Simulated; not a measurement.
**Relaxing a trial structure of C5H8AlNO**

The starting geometry of this gas-phase singlet was optimised with GFN2-xTB.

```xyz
16

C     0.0181   -1.3095    3.6171
C    -0.5094   -0.4718   -0.8620
C    -0.2741   -0.4827   -2.2043
C     0.4194    0.7065   -2.5502
C     0.5897    1.4114   -1.4041
Al   -0.7311   -0.2106    1.0674
N     0.3955   -0.9004    2.2696
O     0.0502    0.7391   -0.3765
H    -1.0335   -1.0641    3.7691
H     0.1443   -2.3872    3.7628
H     0.6056   -0.7876    4.3789
H     1.3785   -1.1000    2.1094
H    -1.9496    0.5914    1.5258
H    -0.5641   -1.2558   -2.8893
H     0.7426    0.9927   -3.5317
H     1.0560    2.3582   -1.2061
```

Task: Predict what becomes of its bonds when it is optimised with B3LYP/def2-SVP.

Result: A bond breaks, leaving `C[NH][AlH][c]1ccco1`. Contacts that open: Al6–O8 (1.90 → 2.87 Å).

The energy falls by 0.98 eV over 34 steps:

```
step  E − E(last) (eV)
   1             0.976
   5             0.463
   8             0.212
  12             0.104
  16             0.081
  19             0.035
  23             0.010
  27             0.001
  30             0.000
  34             0.000
```

Final geometry (Å):

```xyz
16

C    -0.2278   -1.7736    3.5457
C    -0.0429    0.5203   -0.4356
C     0.6701   -0.1859   -1.3849
C     0.6851    0.5858   -2.5876
C    -0.0221    1.7215   -2.3010
Al   -0.5381    0.2126    1.4228
N     0.0020   -1.3021    2.1901
O    -0.4621    1.6997   -1.0285
H    -0.8240   -1.0375    4.1089
H    -0.7845   -2.7300    3.5773
H     0.7121   -1.9259    4.1107
H     0.5517   -1.9687    1.6520
H    -1.3914    1.2384    2.2670
H     1.1365   -1.1593   -1.2366
H     1.1554    0.3347   -3.5363
H    -0.2822    2.5998   -2.8883
```

No frequencies were run, so the end isn't proven a minimum. Run with an electronic-structure code, 99 s on 4 threads of Arm Neoverse V1, with other jobs on the host.
